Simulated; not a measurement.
Nudged elastic band run: ClF3H3OSTa

Input:

```yaml
crystal:
  periodic: [false, false, false]
  atoms:
    - { symbol: Ta, position_ang: [0.072371, -0.086899, 0.175432] }
    - { symbol: O, position_ang: [1.802554, -0.815648, 0.277678] }
    - { symbol: H, position_ang: [2.602044, -1.137954, 0.696041] }
    - { symbol: Cl, position_ang: [-0.138676, -0.414567, 2.516136] }
    - { symbol: F, position_ang: [0.492532, 0.787265, -1.440567] }
    - { symbol: F, position_ang: [-1.420951, 1.061539, 0.345443] }
    - { symbol: F, position_ang: [-0.845171, -1.559513, -0.480141] }
    - { symbol: S, position_ang: [1.227783, 2.392351, 0.983941] }
    - { symbol: H, position_ang: [1.110982, 2.240638, 2.321405] }
    - { symbol: H, position_ang: [2.536633, 2.058086, 0.986033] }
basis:
  gaussian: { orbitals: def2-SVP }
hamiltonian:
  xc: pbe0
neb:
  order_check: false
  images: 7
  f_tol: 0.05
  max_iterations: 60
  final_atoms:
    - { symbol: Ta, position_ang: [-0.04872712, 0.40249652, 0.34596117] }
    - { symbol: O, position_ang: [2.11925511, -0.21809382, 0.40432574] }
    - { symbol: H, position_ang: [2.40355567, -1.14074251, 0.3583981] }
    - { symbol: Cl, position_ang: [-0.21142894, -0.19230134, 2.6146267] }
    - { symbol: F, position_ang: [0.35630978, 1.01220077, -1.38259268] }
    - { symbol: F, position_ang: [-1.85574541, 0.78339355, 0.18950835] }
    - { symbol: F, position_ang: [0.02919594, -1.40900523, -0.20053861] }
    - { symbol: S, position_ang: [1.01189648, 2.50801583, 0.98208318] }
    - { symbol: H, position_ang: [0.82345107, 2.42202925, 2.31652936] }
    - { symbol: H, position_ang: [2.81233842, 0.357305, 0.75309969] }
  initial_path:
    images:
      - { positions_ang: [[0.072371, -0.086899, 0.175432], [1.802554, -0.815648, 0.277678], [2.602044, -1.137954, 0.696041], [-0.138676, -0.414567, 2.516136], [0.492532, 0.787265, -1.440567], [-1.420951, 1.061539, 0.345443], [-0.845171, -1.559513, -0.480141], [1.227783, 2.392351, 0.983941], [1.110982, 2.240638, 2.321405], [2.536633, 2.058086, 0.986033]] }
      - { positions_ang: [[0.05827828, -0.06100837, 0.12422976], [1.94800348, -0.61624805, 0.22123196], [2.62313425, -0.99365716, 0.73409272], [-0.12126413, -0.31227515, 2.49686712], [0.39000888, 0.59892454, -1.56996425], [-1.29680735, 1.22164206, 0.24740569], [-0.87694853, -1.57972395, -0.37966331], [1.14027881, 2.3388503, 1.11987653], [1.1403789, 2.11150653, 2.44220618], [2.43503842, 1.81728726, 0.94511859]] }
      - { positions_ang: [[0.04418556, -0.03511773, 0.07302752], [2.09345295, -0.41684809, 0.16478593], [2.6442245, -0.84936033, 0.77214444], [-0.10385226, -0.2099833, 2.47759824], [0.28748576, 0.41058408, -1.6993615], [-1.17266369, 1.38174512, 0.14936839], [-0.90872607, -1.59993491, -0.27918563], [1.05277461, 2.28534959, 1.25581206], [1.1697758, 1.98237505, 2.56300737], [2.33344384, 1.57648851, 0.90420418]] }
      - { positions_ang: [[0.03009285, -0.0092271, 0.02182528], [2.23890243, -0.21744814, 0.10833989], [2.66531475, -0.70506349, 0.81019616], [-0.0864404, -0.10769145, 2.45832935], [0.18496264, 0.22224362, -1.82875875], [-1.04852004, 1.54184819, 0.05133108], [-0.9405036, -1.62014586, -0.17870794], [0.96527042, 2.23184889, 1.39174759], [1.1991727, 1.85324358, 2.68380855], [2.23184926, 1.33568977, 0.86328977]] }
      - { positions_ang: [[0.01600013, 0.01666354, -0.02937696], [2.38435191, -0.01804819, 0.05189386], [2.68640499, -0.56076665, 0.84824789], [-0.06902853, -0.0053996, 2.43906047], [0.08243952, 0.03390316, -1.958156], [-0.92437639, 1.70195125, -0.04670622], [-0.97228114, -1.64035682, -0.07823025], [0.87776622, 2.17834818, 1.52768312], [1.2285696, 1.72411211, 2.80460974], [2.13025468, 1.09489102, 0.82237536]] }
      - { positions_ang: [[-0.00018169, 0.11312178, 0.06445757], [2.31807771, -0.06805959, 0.14000183], [2.61569266, -0.70576062, 0.72578544], [-0.10462863, -0.05212504, 2.48295203], [0.15090709, 0.27847756, -1.81426517], [-1.15721864, 1.47231182, 0.01234742], [-0.72191187, -1.58251892, -0.10880734], [0.91129878, 2.26076509, 1.39128313], [1.12728997, 1.89859139, 2.68258964], [2.30077561, 0.91049452, 0.80505645]] }
      - { positions_ang: [[-0.0163635, 0.20958003, 0.15829211], [2.25180351, -0.118071, 0.2281098], [2.54498033, -0.85075458, 0.60332299], [-0.14022873, -0.09885047, 2.52684359], [0.21937465, 0.52305196, -1.67037434], [-1.3900609, 1.2426724, 0.07140106], [-0.4715426, -1.52468102, -0.13938443], [0.94483135, 2.34318201, 1.25488315], [1.02601034, 2.07307068, 2.56056955], [2.47129655, 0.72609801, 0.78773753]] }
      - { positions_ang: [[-0.03254531, 0.30603827, 0.25212664], [2.18552931, -0.16808241, 0.31621777], [2.474268, -0.99574855, 0.48086055], [-0.17582883, -0.14557591, 2.57073515], [0.28784221, 0.76762637, -1.52648351], [-1.62290316, 1.01303297, 0.13045471], [-0.22117333, -1.46684313, -0.16996152], [0.97836391, 2.42559892, 1.11848316], [0.9247307, 2.24754996, 2.43854946], [2.64181748, 0.5417015, 0.77041861]] }
      - { positions_ang: [[-0.04872712, 0.40249652, 0.34596117], [2.11925511, -0.21809382, 0.40432574], [2.40355567, -1.14074251, 0.3583981], [-0.21142894, -0.19230134, 2.6146267], [0.35630978, 1.01220077, -1.38259268], [-1.85574541, 0.78339355, 0.18950835], [0.02919594, -1.40900523, -0.20053861], [1.01189648, 2.50801583, 0.98208318], [0.82345107, 2.42202925, 2.31652936], [2.81233842, 0.357305, 0.75309969]] }
```

Launched with:

```bash
$ dft run input.yaml --threads 4 --pin off --max-ram 5120MiB --backend cpu --events-out ev --progress --plain --runs-dir out
```

Output, in part (warnings, iteration lines, the closing report on the highest movable image, with atoms numbered from 0):

```
NEB end point (image 0): max|allowed force component| = 2.099e-2 eV/Å (the criterion of neb.relax_end_points is 1.000e-2)
NEB end point (image 8): max|allowed force component| = 2.296e-2 eV/Å (the criterion of neb.relax_end_points is 1.000e-2)
NEB iter   1: max|band force component| = 6.796e0 eV/Å  barrier→ = 4.9322 eV  barrier← = 4.9277 eV  Δτ_max = 0.2000 Å  (293 SCF iters)
NEB iter   2: max|band force component| = 2.720e0 eV/Å  barrier→ = 2.8966 eV  barrier← = 2.8921 eV  Δτ_max = 0.2000 Å  (266 SCF iters)
NEB iter   3: max|band force component| = 1.902e0 eV/Å  barrier→ = 1.6738 eV  barrier← = 1.6694 eV  Δτ_max = 0.1966 Å  (259 SCF iters)
NEB iter   4: max|band force component| = 1.098e0 eV/Å  barrier→ = 1.2448 eV  barrier← = 1.2403 eV  Δτ_max = 0.1989 Å  (243 SCF iters)
NEB iter   5: max|band force component| = 9.954e-1 eV/Å  barrier→ = 1.0218 eV  barrier← = 1.0173 eV  Δτ_max = 0.2000 Å  (244 SCF iters)
NEB iter   6: max|band force component| = 5.435e-1 eV/Å  barrier→ = 0.8195 eV  barrier← = 0.8150 eV  Δτ_max = 0.2000 Å  (236 SCF iters)
NEB iter   7: max|band force component| = 4.808e-1 eV/Å  barrier→ = 0.7457 eV  barrier← = 0.7412 eV  CI = image 4  Δτ_max = 0.1319 Å  (248 SCF iters)
NEB iter   8: max|band force component| = 4.948e-1 eV/Å  barrier→ = 0.7257 eV  barrier← = 0.7212 eV  CI = image 4  Δτ_max = 0.0653 Å  (230 SCF iters)
NEB iter   9: max|band force component| = 2.112e-1 eV/Å  barrier→ = 0.7081 eV  barrier← = 0.7037 eV  CI = image 4  Δτ_max = 0.0559 Å  (228 SCF iters)
NEB iter  10: max|band force component| = 2.238e-1 eV/Å  barrier→ = 0.7010 eV  barrier← = 0.6966 eV  CI = image 4  Δτ_max = 0.0281 Å  (231 SCF iters)
NEB iter  11: max|band force component| = 9.012e-2 eV/Å  barrier→ = 0.6976 eV  barrier← = 0.6931 eV  CI = image 4  Δτ_max = 0.0514 Å  (235 SCF iters)
NEB iter  12: max|band force component| = 7.265e-2 eV/Å  barrier→ = 0.6952 eV  barrier← = 0.6907 eV  CI = image 4  Δτ_max = 0.0139 Å  (230 SCF iters)
NEB iter  13: max|band force component| = 5.623e-2 eV/Å  barrier→ = 0.6944 eV  barrier← = 0.6899 eV  CI = image 4  Δτ_max = 0.0300 Å  (228 SCF iters)
NEB iter  14: max|band force component| = 4.197e-2 eV/Å  barrier→ = 0.6933 eV  barrier← = 0.6888 eV  CI = image 4  Δτ_max = 0.0292 Å  (225 SCF iters)
NEB iter  15: max|band force component| = 7.160e-2 eV/Å  barrier→ = 0.6926 eV  barrier← = 0.6881 eV  CI = image 4  Δτ_max = 0.0474 Å  (35 SCF iters)
NEB iter  16: max|band force component| = 6.677e-2 eV/Å  barrier→ = 0.6918 eV  barrier← = 0.6873 eV  CI = image 4  Δτ_max = 0.0370 Å  (233 SCF iters)
NEB iter  17: max|band force component| = 5.290e-2 eV/Å  barrier→ = 0.6909 eV  barrier← = 0.6864 eV  CI = image 4  Δτ_max = 0.0560 Å  (233 SCF iters)
NEB iter  18: max|band force component| = 7.213e-2 eV/Å  barrier→ = 0.6901 eV  barrier← = 0.6856 eV  CI = image 4  Δτ_max = 0.0282 Å  (233 SCF iters)
NEB iter  19: max|band force component| = 3.833e-2 eV/Å  barrier→ = 0.6893 eV  barrier← = 0.6849 eV  CI = image 4  Δτ_max = 0.0281 Å  (235 SCF iters)
NEB iter  20: max|band force component| = 8.444e-2 eV/Å  barrier→ = 0.6887 eV  barrier← = 0.6842 eV  CI = image 4  Δτ_max = 0.0562 Å  (34 SCF iters)
NEB iter  21: max|band force component| = 3.236e-2 eV/Å  barrier→ = 0.6880 eV  barrier← = 0.6835 eV  CI = image 4  Δτ_max = 0.0260 Å  (232 SCF iters)
NEB iter  22: max|band force component| = 6.404e-2 eV/Å  barrier→ = 0.6874 eV  barrier← = 0.6829 eV  CI = image 4  Δτ_max = 0.0512 Å  (34 SCF iters)
NEB iter  23: max|band force component| = 6.111e-2 eV/Å  barrier→ = 0.6867 eV  barrier← = 0.6823 eV  CI = image 4  Δτ_max = 0.0251 Å  (230 SCF iters)
NEB iter  24: max|band force component| = 2.764e-2 eV/Å  barrier→ = 0.6862 eV  barrier← = 0.6817 eV  CI = image 4  Δτ_max = 0.0228 Å  (231 SCF iters)
NEB iter  25: max|band force component| = 7.188e-2 eV/Å  barrier→ = 0.6855 eV  barrier← = 0.6811 eV  CI = image 4  Δτ_max = 0.0498 Å  (34 SCF iters)
NEB iter  26: max|band force component| = 2.404e-2 eV/Å  barrier→ = 0.6849 eV  barrier← = 0.6804 eV  CI = image 4  Δτ_max = 0.0267 Å  (230 SCF iters)
NEB iter  27: max|band force component| = 9.753e-2 eV/Å  barrier→ = 0.6841 eV  barrier← = 0.6796 eV  CI = image 4  Δτ_max = 0.0591 Å  (34 SCF iters)
NEB iter  28: max|band force component| = 3.510e-2 eV/Å  barrier→ = 0.6832 eV  barrier← = 0.6787 eV  CI = image 4  Δτ_max = 0.0321 Å  (231 SCF iters)
NEB iter  29: max|band force component| = 1.273e-1 eV/Å  barrier→ = 0.6821 eV  barrier← = 0.6776 eV  CI = image 4  Δτ_max = 0.0892 Å  (34 SCF iters)
NEB iter  30: max|band force component| = 5.355e-2 eV/Å  barrier→ = 0.6807 eV  barrier← = 0.6762 eV  CI = image 4  Δτ_max = 0.1015 Å  (231 SCF iters)
NEB iter  31: max|band force component| = 1.094e-1 eV/Å  barrier→ = 0.6787 eV  barrier← = 0.6742 eV  CI = image 4  Δτ_max = 0.0514 Å  (226 SCF iters)
NEB iter  32: max|band force component| = 1.658e-1 eV/Å  barrier→ = 0.6775 eV  barrier← = 0.6730 eV  CI = image 4  Δτ_max = 0.0257 Å  (227 SCF iters)
NEB iter  33: max|band force component| = 1.400e-1 eV/Å  barrier→ = 0.6764 eV  barrier← = 0.6719 eV  CI = image 4  Δτ_max = 0.0258 Å  (231 SCF iters)
NEB iter  34: max|band force component| = 6.876e-2 eV/Å  barrier→ = 0.6758 eV  barrier← = 0.6713 eV  CI = image 4  Δτ_max = 0.0513 Å  (234 SCF iters)
NEB iter  35: max|band force component| = 6.928e-2 eV/Å  barrier→ = 0.6754 eV  barrier← = 0.6709 eV  CI = image 4  Δτ_max = 0.0514 Å  (231 SCF iters)
NEB iter  36: max|band force component| = 6.451e-2 eV/Å  barrier→ = 0.6752 eV  barrier← = 0.6707 eV  CI = image 4  Δτ_max = 0.0257 Å  (232 SCF iters)
NEB iter  37: max|band force component| = 3.774e-2 eV/Å  barrier→ = 0.6751 eV  barrier← = 0.6706 eV  CI = image 4  Δτ_max = 0.0000 Å  (454 SCF iters)
Total energy: -35131.09394468 eV, -1291.0438897562 hartree
Atom 0 at    -0.025162     0.206459     0.305002 Å, force    -0.001197    -0.002421     0.003837 eV/Å
Atom 1 at     1.951744    -0.312186     0.565095 Å, force    -0.001612    -0.001396     0.002480 eV/Å
Atom 2 at     2.496408    -1.059713     0.290602 Å, force     0.001306     0.001261    -0.001457 eV/Å
Atom 3 at    -0.514061     0.003450     2.579848 Å, force    -0.001196     0.001844    -0.001678 eV/Å
Atom 4 at     0.448207     0.972014    -1.347003 Å, force     0.000787     0.001462    -0.000653 eV/Å
Atom 5 at    -1.749207     0.861397     0.008323 Å, force     0.000667    -0.000999    -0.000839 eV/Å
Atom 6 at    -0.245157    -1.559656    -0.234034 Å, force    -0.000153    -0.000003     0.000511 eV/Å
Atom 7 at     1.477138     2.294103     1.021071 Å, force     0.000268     0.001590     0.002133 eV/Å
Atom 8 at     1.370432     2.184414     2.363367 Å, force     0.000126    -0.001130     0.000123 eV/Å
Atom 9 at     2.229757     0.935016     0.829131 Å, force     0.001005    -0.000208    -0.004456 eV/Å
Dipole moment:     0.652924    -0.177345     0.204404 e Å
```

It converged. The band force fell under the threshold earlier too, but the program's further tests of the path sent the band on. A structure lower than the last end lies on the path between it and the top, so the climb from that side starts below the end, which may itself be a saddle point or a shallow side well. A vibrational analysis at the climbing image gives one clearly imaginary mode, 996i cm⁻¹: a first-order saddle point. The orbitals stay closed-shell, which can raise the energy where a bond breaks towards radicals; this wasn't checked here.

Final band (atoms are numbered from 1 in the order of the input):

| image | path coordinate (Å) | energy (eV) | S8–H10 (Å) | O2–H10 (Å) |
| --- | --- | --- | --- | --- |
| 0 | 0.00 | 0.00 | 1.35 | 3.05 |
| 1 | 0.50 | 0.03 | 1.35 | 2.82 |
| 2 | 1.01 | 0.12 | 1.35 | 2.40 |
| 3 | 1.51 | 0.33 | 1.37 | 1.87 |
| 4 | 2.02 | 0.68 | 1.57 | 1.30 |
| 5 | 2.44 | 0.26 | 2.00 | 1.02 |
| 6 | 2.86 | 0.04 | 2.42 | 0.97 |
| 7 | 3.28 | -0.01 | 2.74 | 0.97 |
| 8 | 3.70 | 0.00 | 2.81 | 0.97 |

The run took 13 min on 4 threads of Arm Neoverse V1 (shared host), peak memory 0.46 GiB.
